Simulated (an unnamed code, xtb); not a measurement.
Ranking isomers of C4H5FSSi

3 gas-phase structures of C4H5FSSi, from a drawn sample of its isomers (lower ones may exist). Each was relaxed with GFN2-xTB; where two conformers were screened, the lower at r2SCAN-D4/def2-SVP is listed:

A. `F[SiH2]c1ccsc1`, a singlet
B. `F[SiH2]/C=C/C=C=S`, a singlet
C. `F[SiH2]c1cccs1`, a singlet

Task: Which do you expect lowest at r2SCAN-D4/def2-SVP, and how would the others follow?

Result: Calculated order at r2SCAN-D4/def2-SVP: C (0.0), A (5.7), B (156.9) kJ/mol.

Energies above the lowest of each column, in kJ/mol; the last columns are at PBE0-D3(BJ)/def2-SVP geometries:

```csv
structure,GFN2-xTB,HF/STO-3G,r2SCAN-D4/def2-SVP,PBE0-D3(BJ)/def2-SVP,CCSD(T)/def2-SVP + ΔMP2/def2-TZVPP
C,1.8,2.8,0.0,0.0,0.0
A,0.0,0.0,5.7,4.0,4.0
B,158.3,263.6,156.9,162.0,154.0
```

CCSD(T)/def2-SVP + ΔMP2/def2-TZVPP has A and C within 1 kcal/mol of each other at the bottom, and every level picks one of them. Flexible structures stand in one conformer each, not always the lowest. The ΔMP2 step shifts differences by up to 14.5 kJ/mol, which makes them less sure. ΔMP2 is the change of the MP2 energy from the smaller to the larger basis.

Programs: unnamed code, xtb 6.7.1.

Wall-clock times with 12 atoms in the input: unnamed code (15 runs), 0.2 to 44 s each. They ran on 4 threads of Arm Neoverse V1. The times give a sense of scale. The hosts were shared, so the times are rough. The unnamed code was a development build.
